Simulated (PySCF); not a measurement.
**Computed structure and properties of [Bi(CCH)3]2+**

System: [Bi(CCH)3]2+ (singlet); start: template (C3v). Method: PySCF 2.14.0, RKS BP86, Bi def2-SVP with ECP60, C def2-SVP, H def2-SVP; non-relativistic Hamiltonian with scalar-relativistic core potentials where named; density fitting; no spin-orbit coupling.

Input of the relaxation:

```python
mol = gto.M(atom='''
Bi     0.00000     0.00000     0.26467
C      2.11476     0.00004    -0.50533
C      3.26112     0.00005    -0.92283
H      4.26655     0.00007    -1.28893
C     -1.05741     1.83142    -0.50533
C     -1.63061     2.82418    -0.92283
H     -2.13334     3.69491    -1.28893
C     -1.05735    -1.83145    -0.50533
C     -1.63051    -2.82424    -0.92283
H     -2.13321    -3.69498    -1.28893''',
    basis={'Bi': 'def2-SVP', 'C': 'def2-SVP', 'H': 'def2-SVP'},
    ecp={'Bi': 'def2-SVP'},
    charge=2, spin=0)
mf = dft.RKS(mol, xc='B88,P86')
mf.grids.atom_grid = (50, 194)
mf = mf.density_fit()  # fitting sets: Bi def2-universal-JKFIT, C def2-universal-JKFIT, H def2-universal-JKFIT
mf.conv_tol = 1e-08; mf.max_cycle = 55
mf.kernel(dm0)  # dm0: converged density of the start geometry
# quasi-Newton relaxation in Cartesian coordinates to a largest gradient under 0.00045 Eh/bohr, steps kept in the point group
```

Run from Python with OMP_NUM_THREADS=2; the lines above give its settings. Where DIIS fails, smearing, a level shift and second-order steps follow.
It took 2.2 min on 2 threads of Arm Neoverse V1, with other jobs on the host, from the converged density of the start.

Course of the relaxation:

```tsv
step	energy above end (eV)	largest force component within the symmetry (eV/Å)
0	0.6423	3.558
1	0.3410	1.805
2	0.1956	0.336
3	0.1430	0.259
4	0.1059	0.457
5	0.0725	0.427
6	0.0514	0.153
7	0.0318	0.379
16	0.0016	0.153
17	0.0007	0.120
18	0.0002	0.041
19	0.0000	0.031
20	0.0000	0.026
21	0.0000	0.007
```
(The steps between are left out.)

Relaxed geometry (D3h):

```xyz
10

Bi    0.0000    0.0000   -0.7903
C     2.0684    0.0000   -0.7872
C     3.3037    0.0001   -0.7889
H     4.4013    0.0001   -0.7893
C    -1.0342    1.7913   -0.7872
C    -1.6519    2.8610   -0.7889
H    -2.2007    3.8116   -0.7893
C    -1.0342   -1.7913   -0.7872
C    -1.6518   -2.8611   -0.7889
H    -2.2006   -3.8117   -0.7893
```

```
     contact      Å
Bi1–C2 (CCH)  2.068
Bi1–C5 (CCH)  2.068
Bi1–C8 (CCH)  2.068
```

On the finer grid (75, 302):

| Quantity | Value |
| --- | --- |
| HOMO | -17.03 eV |
| LUMO | -14.92 eV |
| Dipole about the centre of mass | 0.01 D |
| Set of Mulliken populations of Bi1 outside the core potential | s 3.47, p 8.04, d 10.23 |
| D3(BJ) dispersion energy (not in the energies) | -0.494 eV |

```tsv
atom	Mulliken (e)	Löwdin (e)	spin (e)
Bi1	1.26	1.38	0.00
C2	-0.03	-0.20	0.00
C3	0.09	0.29	0.00
H4	0.19	0.12	0.00
C5	-0.03	-0.20	0.00
C6	0.09	0.29	0.00
H7	0.19	0.12	0.00
C8	-0.03	-0.20	0.00
C9	0.09	0.29	0.00
H10	0.19	0.12	0.00
```

On the grid (50, 194), as all that follows. Harmonic modes: a minimum within the noise of the softest modes; lowest 47 cm⁻¹ (negative: unstable), highest 3263 cm⁻¹, zero-point energy 1.421 eV.

Taking off one CCH (charge -1, singlet; the rest: singlet) in vacuum, both parts rigid, costs 22.19 eV; the small basis without counterpoise inflates it. Most of it is the attraction of opposite charges; other ways to part are cheaper, and one spin state was tried for the rest.

Rigid scan of CCH along the line from its metal:

(distance to C2 (Å), energy (eV)): (1.77, 1.388), (1.87, 0.523), (1.97, 0.111), (2.07, 0.000), (2.17, 0.084), (2.27, 0.288), (2.47, 0.867)

One start shape was tried, so this needn't be the lowest isomer.
